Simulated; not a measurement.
Reactions of CH7AlGeO, SMILES `C[O][GeH2][AlH2]`.

Calculated with an electronic-structure code (gas phase, PBE0-D4/def2-TZVP geometries, no zero-point term in ΔE). CBS: MP2 limit from def2 TZ/QZ plus the TZ coupled-cluster correction, frozen cores. This one scheme is used for every species. Double bonds are as drawn, so ΔE can hold a change between cis and trans. Functionals use def2-TZVPP. B3LYP here is the variant with VWN-RPA as its local correlation; programs differ in this. For Ge, Se outer-core shells are correlated without core-valence functions, which leaves a few kJ/mol of doubt a bond. Scalar relativity is left out up to krypton. Each species was taken in one conformer, which may not be the lowest.

```tsv
reaction	CCSD(T)/CBS(def2) (kcal/mol)
`C[O][GeH2][AlH2]` + `NBO` → `OB[NH][AlH2]` + `C[O][GeH3]`	-16.1
`C[O][GeH2][AlH2]` + `O[SiH2]F` → `O[SiH](F)[AlH2]` + `C[O][GeH3]`	?
`C[O][GeH2][AlH2]` + `[AlH2][SH]` → `[AlH2][S][AlH2]` + `C[O][GeH3]`	-25.3
`C[O][GeH2][AlH2]` + `BS` → `B[S][AlH2]` + `C[O][GeH3]`	-20.3
`C[O][GeH2][AlH2]` + `C/N=C/[SeH]` → `C/N=C\[Se][AlH2]` + `C[O][GeH3]`	-25.2
`C[O][GeH2][AlH2]` + `BN` → `B[NH][AlH2]` + `C[O][GeH3]`	?
```

Q: Fill in the missing values. (Best estimate.)

A: Computed: `C[O][GeH2][AlH2]` + `O[SiH2]F` → `O[SiH](F)[AlH2]` + `C[O][GeH3]`: +8.9 kcal/mol; `C[O][GeH2][AlH2]` + `BN` → `B[NH][AlH2]` + `C[O][GeH3]`: -15.0 kcal/mol.

Largest T1 diagnostic: 0.015, for `BS`.

Wall times of runs on species here (5 to 11 atoms): PBE0-D4/def2-TZVPP single point (14 runs), 0.55 to 3.5 s each on 2 to 4 threads; PBE0-D4/def2-TZVP vibrational analysis (11 runs), 8 s to 1.8 min each on 2 threads. They ran on various AMD EPYC, Arm Neoverse and Intel Xeon processors (where recorded). Some hosts were shared with other jobs. The program was a development build.
